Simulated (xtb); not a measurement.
xtb input:

```bash
xtb mol.xyz --gfn 2 --ohess tight --chrg -1 --uhf 0
```
mol.xyz:
```
5

Si     0.43864798     0.10172106    -0.00809311
O      0.42104222     1.65330467    -0.02380945
O      1.82593554    -0.73906107     0.03158618
O     -0.95386949    -0.79644188    -0.02996463
H     -1.68034798    -0.21375778     0.01082819
```

Problem. Which total energy does the run end on?

Solution. -14.80418 Eh (GFN2-xTB).

It need not be the lowest isomer of its formula. Whether it binds its extra electron was not tested at this geometry.
